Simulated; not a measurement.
Excited configurations of the lawrencium ion Lr3+: one electron is placed in a higher orbital outside [Rn] 5f13. The ground configuration is [Rn] 5f14. All-electron calculation, scalar-relativistic Kohn-Sham, r2SCAN, spin-polarised, spherical densities, finite nucleus; open shells are filled with parallel spins first (spin-orbit coupling, left out, can overturn this in heavy ions); meta-GGA in the generalised Kohn-Sham scheme; Fermi nuclear charge, rms radius 5.95 fm (estimated from 0.836 A^(1/3) + 0.57 fm). Program: a radial shooting solver on a logarithmic mesh with Libxc functionals. Excitation = E - E(ground); binding = E(ion) - E, where the ion is the core of charge +4; n* = 4/sqrt(2 binding) in atomic units, and the quantum defect is n - n*.

\begin{tabular}{lrrrrr}
outer orbital & excitation (eV) & binding (eV) & n* & quantum defect & <r> (bohr) \\ \hline
6d & 15.883 & 30.414 & 2.675 & 3.325 & 2.148 \\
6f & 32.668 & 13.629 & 3.997 & 2.003 & 4.440 \\
7s & 14.946 & 31.352 & 2.635 & 4.365 & 2.746 \\
7p & 23.414 & 22.883 & 3.084 & 3.916 & 3.500 \\
7d & 31.139 & 15.159 & 3.790 & 3.210 & 4.830 \\
\end{tabular}

The Delta-SCF ionisation energy is 46.298 eV (NIST Atomic Spectra Database: 43.6 eV, semi-empirical). Self-interaction in the functional shifts the binding energies and quantum defects, so they are the method's values and not measured ones. Open shells are spherical and high-spin; term and fine-structure splittings are not resolved. Spin-orbit splitting is averaged out at the scalar-relativistic level.

Run times: 7 timed runs behind this took 0.31 to 0.38 s of wall time each (median 0.31 s), on one thread (processor not recorded).
